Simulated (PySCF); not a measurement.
Hexafluorobenzene, C₆F₆, SMILES Fc1c(F)c(F)c(F)c(F)c1F, singlet (PBE0/def2-SVP optimised geometry):

```
12

F      2.713     0.000     0.000
C      1.394     0.000     0.000
C      0.697     1.208     0.000
F      1.356     2.350     0.000
C     -0.697     1.207     0.000
F     -1.357     2.349     0.000
C     -1.394     0.000     0.001
F     -2.713     0.000     0.001
C     -0.697    -1.208     0.001
F     -1.356    -2.350     0.001
C      0.697    -1.207     0.001
F      1.357    -2.350     0.001
```

Level of theory: PBE0/def2-TZVP (PySCF).

### Question
What are the frontier orbital energies and the dipole moment?

### Answer
HOMO-2 -10.48 eV, HOMO-1 -7.82 eV, HOMO -7.82 eV, LUMO -0.89 eV, LUMO+1 -0.89 eV; dipole moment 0.00 D.

On the same geometry PBE/def2-TZVP in PySCF 2.14.0 gives HOMO-2 -8.68 eV, HOMO-1 -6.53 eV, HOMO -6.53 eV, LUMO -1.84 eV, LUMO+1 -1.67 eV; dipole moment 0.00 D.

Meta-Löwdin charges at PBE0/def2-TZVP: F1 -0.23, C2 0.23, C3 0.23, F4 -0.23, C5 0.23, F6 -0.23, C7 0.23, F8 -0.23, C9 0.23, F10 -0.23, C11 0.23, F12 -0.23.
